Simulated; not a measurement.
Correlation energies from several functionals, in hartree. Species: Rg [Rn] 5f14 6d10 7s1; Bk4+ [Rn] 5f7. Method: non-relativistic Kohn-Sham, r2SCAN, spin-polarised, spherical densities, point nucleus; meta-GGA in the generalised Kohn-Sham scheme; computed with a radial shooting solver on a logarithmic mesh with Libxc functionals. Every spin shell is full or empty, so the densities are truly spherical. Functionals are evaluated on that one density, not self-consistently.

| functional | Rg | Bk4+ |
|---|---|---|
| PW92 | -12.087 | -10.084 |
| PZ | -12.104 | -10.088 |
| Wigner | -6.0202 | -4.9882 |
| PBE | -7.3524 | -6.0089 |
| PBEsol | -8.1644 | -6.6998 |
| LYP | -6.1978 | -5.1588 |
| PW91 | -7.8515 | -6.4398 |
| TPSS | -7.3457 | -6.0061 |
| revTPSS | -7.3960 | -6.0482 |
| SCAN | -7.3974 | -6.0527 |
| B95 | -9.1883 | -7.5372 |
| Tao-Mo | -7.2239 | -5.8951 |

Of two timed runs behind this, the shorter took 0.34 s of wall time and the longer 0.42 s, on one thread (processor not recorded).
